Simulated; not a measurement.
Es38+, 61 electrons, occupied as [Kr] 4d10 4f14 5s1 (the NIST ground configuration).

Calculated with a radial shooting solver on a logarithmic mesh with Libxc functionals: non-relativistic Kohn-Sham, TPSS, spin-polarised, spherical densities, point nucleus; open shells are filled with parallel spins first (spin-orbit coupling, left out, can overturn this in heavy ions); meta-GGA in the generalised Kohn-Sham scheme; relativity is left out, which matters for an element this heavy.

Energy parts (eV):
| part | energy |
|---|---|
| total | -811970.57 |
| kinetic | 811864.64 |
| electron-nucleus | -1845229.57 |
| Hartree | 233374.77 |
| exchange-correlation | -11980.41 |

Orbitals (lengths in bohr, moments of r in powers of bohr; r(max) is where P^2 peaks; r(90%) holds 90 % of the orbital's charge):
| orbital | occ. | eigenvalue (eV) | <r^2> | r(90%) | r(max) |
|---|---|---|---|---|---|
| 1s up | 1 | -118327.1 | 0.0003111 | 0.0271 | 0.01014 |
| 1s down | 1 | -118326.7 | 0.0003111 | 0.0271 | 0.01014 |
| 2s up | 1 | -21864.61 | 0.004747 | 0.0974 | 0.05472 |
| 2s down | 1 | -21864.33 | 0.004747 | 0.0974 | 0.05472 |
| 2p up | 3 | -21244.81 | 0.003479 | 0.0864 | 0.04232 |
| 2p down | 3 | -21244.52 | 0.003479 | 0.0864 | 0.04232 |
| 3s up | 1 | -6546.876 | 0.02816 | 0.229 | 0.1470 |
| 3s down | 1 | -6546.607 | 0.02816 | 0.229 | 0.1470 |
| 3p up | 3 | -6240.177 | 0.02559 | 0.221 | 0.1375 |
| 3p down | 3 | -6239.896 | 0.02559 | 0.221 | 0.1375 |
| 3d up | 5 | -5670.722 | 0.01920 | 0.197 | 0.1068 |
| 3d down | 5 | -5670.463 | 0.01920 | 0.197 | 0.1068 |
| 4s up | 1 | -2571.046 | 0.1199 | 0.463 | 0.3153 |
| 4s down | 1 | -2570.354 | 0.1198 | 0.463 | 0.3154 |
| 4p up | 3 | -2424.664 | 0.1189 | 0.464 | 0.3111 |
| 4p down | 3 | -2423.949 | 0.1188 | 0.464 | 0.3111 |
| 4d up | 5 | -2152.461 | 0.1143 | 0.463 | 0.2968 |
| 4d down | 5 | -2151.744 | 0.1142 | 0.462 | 0.2968 |
| 4f up | 7 | -1775.661 | 0.09937 | 0.446 | 0.2462 |
| 4f down | 7 | -1775.014 | 0.09921 | 0.445 | 0.2462 |
| 5s up | 1 | -1348.085 | 0.3925 | 0.823 | 0.5972 |
| 5s down | 0 | -1344.278 | 0.3925 | 0.822 | 0.5975 |

The highest occupied level is 5s up at -1348.1 eV. Summed over all electrons, <r^2> = 4.310 bohr^2, which gives a Langevin (diamagnetic) susceptibility term of -3.41 x 10^-6 cm^3/mol. Virial ratio -V/T = 2.00013. The spin density at the nucleus is 838.1 e/bohr^3 (1s 2.0, 2s 0.8, 3s 0.5, 4s -1.0, 5s 835.8). The electron density at the nucleus is 7.02e+05 e/bohr^3. The density falls to 0.001 e/bohr^3 at r = 1.20 bohr. For comparison, the ionisation energy in NIST's Atomic Spectra Database is 1530 eV (theoretical). In exact Kohn-Sham theory the highest level is minus the ionisation energy, but local and semilocal functionals leave it too shallow, through self-interaction and a potential that decays too fast; potentials with the right tail come closer.

The run behind this needed 0.19 s (wall time) on one thread (processor not recorded).
